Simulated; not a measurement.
Species: Lu3+. Configuration: [Xe] 4f14.

All-electron calculation, Dirac Kohn-Sham, PBEsol, spin-unpolarised, spherical densities, point nucleus. Program: a radial shooting solver on a logarithmic mesh with Libxc functionals.

Energy parts (eV):
total: -396609.34
kinetic: 442171.68
electron-nucleus: -984729.88
Hartree: 154029.77
exchange-correlation: -8080.91

Orbitals (lengths in bohr, moments of r in powers of bohr):
| orbital | occ. | eigenvalue (eV) | <r^4> |
|---|---|---|---|
| 1s1/2 | 2 | -63167.14 | 7.075e-07 |
| 2s1/2 | 2 | -10768.19 | 0.0001077 |
| 2p1/2 | 2 | -10279.09 | 0.00006537 |
| 2p3/2 | 4 | -9162.124 | 0.00009208 |
| 3s1/2 | 2 | -2460.415 | 0.004029 |
| 3p1/2 | 2 | -2244.166 | 0.003584 |
| 3p3/2 | 4 | -2005.947 | 0.004623 |
| 3d3/2 | 4 | -1638.958 | 0.003189 |
| 3d5/2 | 6 | -1586.935 | 0.003448 |
| 4s1/2 | 2 | -510.7523 | 0.09722 |
| 4p1/2 | 2 | -422.7604 | 0.1079 |
| 4p3/2 | 4 | -368.4967 | 0.1400 |
| 4d3/2 | 4 | -223.8820 | 0.1893 |
| 4d5/2 | 6 | -213.9795 | 0.2061 |
| 5s1/2 | 2 | -87.6063 | 3.471 |
| 5p1/2 | 2 | -63.0700 | 5.613 |
| 5p3/2 | 4 | -55.9617 | 7.603 |
| 4f5/2 | 6 | -37.0483 | 1.197 |
| 4f7/2 | 8 | -35.5188 | 1.324 |

The highest occupied level is 4f7/2 at -35.519 eV. For comparison, the ionisation energy in NIST's Atomic Spectra Database is 45.25 eV (semi-empirical). In exact Kohn-Sham theory the highest level is minus the ionisation energy, but local and semilocal functionals leave it too shallow, through self-interaction and a potential that decays too fast; potentials with the right tail come closer. The density falls to 0.001 e/bohr^3 at r = 3.06 bohr. Summed over all electrons, <r^2> = 31.89 bohr^2, which gives a Langevin (diamagnetic) susceptibility term of -25.3 x 10^-6 cm^3/mol.

The calculation behind this took 0.18 s on one thread (processor not recorded).
